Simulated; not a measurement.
All-electron atom: Db4+ in [Rn] 5f14 6d1 (the NIST ground configuration). Calculated with a radial shooting solver on a logarithmic mesh with Libxc functionals: scalar-relativistic Kohn-Sham, r2SCAN, spin-polarised, spherical densities, finite nucleus; open shells are filled with parallel spins first (spin-orbit coupling, left out, can overturn this in heavy ions); meta-GGA in the generalised Kohn-Sham scheme; Fermi nuclear charge, rms radius 5.96 fm (estimated from 0.836 A^(1/3) + 0.57 fm).

Local quantities along the radius. ELF = 1/(1 + alpha^2) is the electron localisation function; alpha = (tau - tau_W)/tau_unif compares the Pauli kinetic energy density with that of the uniform gas (summed over spins); r v_xc is r times the local exchange-correlation potential of spin up (hartree bohr, multiplicative part alone); 4 pi r^2 rho is in e/bohr. tau is taken from the large components.

r (bohr)    ELF    alpha   r v_xc  4 pi r^2 rho
0.001015  1.000  0.01913  -0.2206         46.75
0.001376  0.999  0.02422  -0.2600         64.22
0.00185   0.999  0.03199  -0.3061         85.05
0.002507  0.998  0.04538  -0.3613         109.2
0.003398  0.995  0.06993  -0.4238         133.3
0.004568  0.986   0.1176  -0.4911         151.8
0.006191  0.952   0.2257  -0.5680         160.0
0.008324  0.819   0.4704  -0.6251         154.5
0.01128   0.511   0.9786  -0.5521         141.2
0.01529   0.335    1.409  -0.6339         138.2
0.02056   0.465    1.073  -0.7554         162.0
0.02786   0.706   0.6453  -0.9757         202.3
0.03745   0.729   0.6096   -1.075         213.4
0.05076   0.464    1.075   -1.022         182.1
0.06879   0.383    1.270   -1.072         175.3
0.09249   0.660   0.7174   -1.472         210.1
0.1254    0.597   0.8218   -1.472         184.7
0.1699    0.331    1.423   -1.242         139.8
0.2284    0.651   0.7318   -1.812         161.5
0.3096    0.617   0.7882   -1.713         120.2
0.4162    0.286    1.579   -1.357         63.55
0.564     0.622   0.7799   -1.778         61.76
0.7644    0.555   0.8963   -1.664         44.94
1.028     0.469    1.064   -1.516         25.28
1.393     0.534   0.9338   -1.396         12.57
1.888     0.366    1.317  -0.9863         4.020
2.538     0.083    3.329  -0.5573        0.7514
3.44      0.009    10.52  -0.3390       0.08130
4.625     0.000    47.91  -0.1451      0.004824

On this mesh the ELF has minima near r = 0.015, 0.059, 0.17, 0.42, 1.0 bohr, which separate the shells, and maxima near 0.032 (0.75), 0.11 (0.70), 0.27 (0.71), 0.66 (0.63), 1.4 (0.53).

Time and hardware: the calculation behind this needed 0.42 s of wall time on one thread (processor not recorded).
